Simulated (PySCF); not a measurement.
Intended: C4H10Zn, charge -1, doublet, at a GFN2-xTB geometry (such geometries of metal compounds can be far from the true shape) (a state made from the parent by changing its charge; the spin is typed, not shown lowest), PySCF with HF/6-31G.

Here is a job for PySCF.
```python
from pyscf import gto, scf

mol = gto.Mole()
mol.atom = '''
Zn   -0.67898309    0.36861410    1.85796274
C     3.37321499   -1.68845582    0.83065958
C     2.84801926   -3.86121826   -0.97912130
H     4.51751829   -2.41041259    2.41881238
H     4.57710907   -0.29599803   -0.14570541
H     1.74953362   -3.20642763   -2.59625710
H     1.75784614   -5.34991366   -0.04637539
H     4.57737488   -4.76593513   -1.73937005
C    -2.92273858    1.46006061   -2.07700934
C    -1.10461197    2.89964658   -3.77804214
H    -4.68437640    2.56440990   -1.90452988
H    -3.45799137   -0.31074112   -3.03596583
H     0.64845840    1.84264611   -4.02189636
H    -0.61830085    4.73187987   -2.95297658
H    -1.86098177    3.28187039   -5.69353829
'''
mol.basis = '6-31g'
mol.charge = -1
mol.spin = 1
mol.verbose = 5
mol.build()

mf = scf.UHF(mol)
mf.kernel()
```

It wrote (shortened):

```
 -3.72423599e+00 -7.68291545e-01 -7.15129621e-01 -6.50854967e-01
 -6.48864590e-01 -6.48859123e-01 -6.48714412e-01 -6.48665933e-01
 -6.48628348e-01 -5.62988270e-01 -3.59127163e-01 -3.31763281e-01
 -3.26571794e-01 -3.16498707e-01 -2.93093081e-01 -2.47727179e-01
 -2.27117096e-01 -2.04944982e-01 -1.70785506e-01 -1.66385036e-01
 -1.30422715e-01  3.22848422e-02  7.48433960e-02  9.22370913e-02
  1.01467486e-01  1.07791783e-01  1.15801996e-01  1.24461187e-01
  1.36860375e-01  1.44104224e-01  1.50680499e-01  1.63070761e-01
  1.79496990e-01  2.41385547e-01  2.69822178e-01  2.72626756e-01
  3.19281899e-01  4.26763388e-01  4.34212465e-01  4.40711571e-01
  7.38041270e-01  8.14379725e-01  8.21159868e-01  8.72163386e-01
  8.83007321e-01  8.94852259e-01  9.11307299e-01  9.19349987e-01
  9.24119268e-01  9.48164999e-01  9.60042328e-01  1.03978766e+00
  1.04505208e+00  1.04894913e+00  1.07620151e+00  1.09376090e+00
  1.11031955e+00  1.11462730e+00  1.13444416e+00  1.13708678e+00
  1.17406813e+00  1.21165917e+00  1.21268265e+00  1.26968917e+00
  1.28925707e+00  1.29357875e+00  2.58183998e+00  2.58186067e+00
  2.58220701e+00  2.58233050e+00  2.58242643e+00]
  beta  mo_energy =
[-3.53174765e+02 -4.42518900e+01 -3.88180313e+01 -3.88180235e+01
 -3.88179961e+01 -1.14171385e+01 -1.13831923e+01 -1.13572226e+01
 -1.12660619e+01 -5.52022835e+00 -3.72443976e+00 -3.72438704e+00
 -3.72423602e+00 -7.17666465e-01 -6.50884026e-01 -6.48864599e-01
 -6.48859139e-01 -6.48714418e-01 -6.48665960e-01 -6.48628382e-01
 -6.44098805e-01 -5.63031767e-01 -3.18593016e-01 -3.02381507e-01
 -2.94497318e-01 -2.90018522e-01 -2.47744923e-01 -2.27117403e-01
 -2.04927295e-01 -1.70787752e-01 -1.66402589e-01 -1.30246566e-01
 -1.54874743e-02  7.11200481e-02  7.46065227e-02  1.09440495e-01
  1.23972344e-01  1.36797765e-01  1.42364465e-01  1.49406010e-01
  1.53553824e-01  1.54725463e-01  1.62677047e-01  1.79462754e-01
  1.99052803e-01  2.41458010e-01  2.69737535e-01  2.72548967e-01
  3.19330989e-01  4.26803085e-01  4.34440955e-01  4.40718421e-01
  8.07741318e-01  8.20026502e-01  8.33292902e-01  8.82525077e-01
  8.85080160e-01  8.95765387e-01  9.19169239e-01  9.29662468e-01
  9.35767555e-01  9.59772028e-01  9.66277281e-01  1.03975688e+00
  1.04502489e+00  1.05794023e+00  1.07620437e+00  1.09851818e+00
  1.11667425e+00  1.12044172e+00  1.13584243e+00  1.16019585e+00
  1.17406938e+00  1.21165972e+00  1.21269195e+00  1.26970334e+00
  1.28929391e+00  1.29360581e+00  2.58183972e+00  2.58186038e+00
  2.58220676e+00  2.58233015e+00  2.58242611e+00]
multiplicity <S^2> = 0.77303943  2S+1 = 2.0229082
E1 = -3004.664423854105  E2 = 917.8754804280618  Ecoul = 1009.5734265131659  Exc = -91.69794608510415
cycle= 50 E= -1932.80678272043  delta_E= -9.29e-07  |g|= 0.00294  |ddm|= 0.000651
SCF not converged.
SCF energy = -1932.80678272043 after 50 cycles  <S^2> = 0.77303943  2S+1 = 2.0229082
```

Q: Diagnose this run.

A: Coordinates in bohr were typed where the program reads ångström. The run doesn't converge: `SCF not converged.`. Mend: convert the coordinates to ångström or declare the unit.
```diff
 mol.atom = '''
-Zn   -0.67898309    0.36861410    1.85796274
-C     3.37321499   -1.68845582    0.83065958
-C     2.84801926   -3.86121826   -0.97912130
-H     4.51751829   -2.41041259    2.41881238
-H     4.57710907   -0.29599803   -0.14570541
-H     1.74953362   -3.20642763   -2.59625710
-H     1.75784614   -5.34991366   -0.04637539
-H     4.57737488   -4.76593513   -1.73937005
-C    -2.92273858    1.46006061   -2.07700934
-C    -1.10461197    2.89964658   -3.77804214
-H    -4.68437640    2.56440990   -1.90452988
-H    -3.45799137   -0.31074112   -3.03596583
-H     0.64845840    1.84264611   -4.02189636
-H    -0.61830085    4.73187987   -2.95297658
-H    -1.86098177    3.28187039   -5.69353829
+    Zn   -0.359302    0.195062    0.983192
+    C     1.785028   -0.893492    0.439566
+    C     1.507107   -2.043269   -0.518129
+    H     2.390568   -1.275535    1.279980
+    H     2.422102   -0.156635   -0.077104
+    H     0.925813   -1.696768   -1.373880
+    H     0.930212   -2.831052   -0.024541
+    H     2.422242   -2.522024   -0.920435
+    C    -1.546647    0.772631   -1.099106
+    C    -0.584535    1.534427   -1.999254
+    H    -2.478865    1.357027   -1.007834
+    H    -1.829890   -0.164437   -1.606564
+    H     0.343149    0.975086   -2.128296
+    H    -0.327191    2.504003   -1.562648
+    H    -0.984789    1.736691   -3.012891
 '''
```
The mended run converges to -1934.61639 Eh.
